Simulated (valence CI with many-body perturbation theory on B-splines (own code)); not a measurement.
## Level structure of Mt LXX

Method: configuration interaction combined with many-body perturbation theory (CI+MBPT): four valence electrons over a frozen Dirac-Fock core [Kr], radial functions for each j: 7 s, 7 p, 8 d, 6 f, 4 g, 1 h, with the one-electron correlation potential Σ1 (screened to all orders), the two-electron term Σ2, the three-electron term Σ3, Breit, model QED; selected single and double excitations, second order for the rest, scaled by the run's own slope (own B-spline code, finite nucleus).

The last digits are not significant, and no measured levels were compared; by estimate large intervals hold to a few tenths of a per cent, small ones and those within an open d or f shell to about a per cent. The list stops below the first excitations out of the core. Only levels of the ground parity were solved; by the run's estimate the other parity begins above the list, which can be wrong where configurations are misplaced.

Levels 1 to 5 of 5, with energies above the lowest level, (4d3/2^4) J=0. "Leading %" is the weight of the configuration and term that name the level; weights of strongly mixed levels are sums over their largest components and can fall short, so below about 35 % the name and the second component can differ from the true leading terms, or belong to a minority configuration. In the jj column 3d3/2^4 stands for four electrons in 3d with j = 3/2. Lifetimes count E1, E2, E3, M1 and M2 decay at the calculated energies, and are blank where another channel may lead or the interval is too uncertain; long ones can be off by a factor of two.

```csv
No.,Configuration,Term,J,E (cm⁻¹),Leading %,Leading jj,g,Lifetime
1,4d4,3P,0,0,62,4d3/2^4 (100 %),,
2,4d4,5D,1,1065300,51,4d3/2^3 4d5/2 (100 %),1.490,37.0 ns
3,4d4,1G,4,1133200,28,4d3/2^3 4d5/2 (100 %),1.044,
4,4d4,1D,2,1155500,22,4d3/2^3 4d5/2 (99 %),1.161,14.4 μs
5,4d4,3F,3,1170400,32,4d3/2^3 4d5/2 (99 %),1.081,
```

The ionisation energy to 4d3 2D_3/2 of the next ion comes out as 5162.9 eV (NIST: 5160 ± 50 eV (theoretical)). All 5 levels together are meant to be complete up to 1952100 cm⁻¹.

The run behind this took 42 s of wall time on one thread of Arm Neoverse V1. The host was shared with other jobs, which can slow a run.
